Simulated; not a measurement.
Reactions of `CC(C)[O][Ge][OH]`.

Gas-phase electronic energies from the program, PBE0-D4/def2-TZVP geometries. CCSD(T)/CBS adds triple-zeta CCSD(T) − MP2 to the extrapolated MP2 energy (def2 sets, frozen cores). For Ga, Ge outer-core shells are correlated without core-valence functions, which leaves a few kJ/mol of doubt a bond. Scalar relativity is left out up to krypton. Each species was taken in one conformer, which may not be the lowest.

Question: Order these by ΔE at CCSD(T)/CBS, lowest first. (Estimate.)
A. `CC(C)[O][Ge][OH]` + `CCC` → `CCCC(C)C` + `[OH][Ge][OH]`
B. `CC(C)[O][Ge][OH]` + `[Cl][GaH][Cl]` → `[OH][Ge][Cl]` + `CC(C)[O][GaH][Cl]`
C. `CC(C)[O][Ge][OH]` + `[CH3][Ge][Cl]` → `[CH3][Ge][OH]` + `CC(C)[O][Ge][Cl]`

Answer: A (-26.5 kJ/mol), C (+5.1 kJ/mol), B (+13.9 kJ/mol).

Largest T1 diagnostic: 0.015, for `[OH][Ge][OH]`.

Wall-clock times of runs on species here: PBE0-D4/def2-TZVP vibrational analysis (6 runs), 34 s to 2.5 min each. They ran on 2 threads (processor not recorded). Development build of the program.
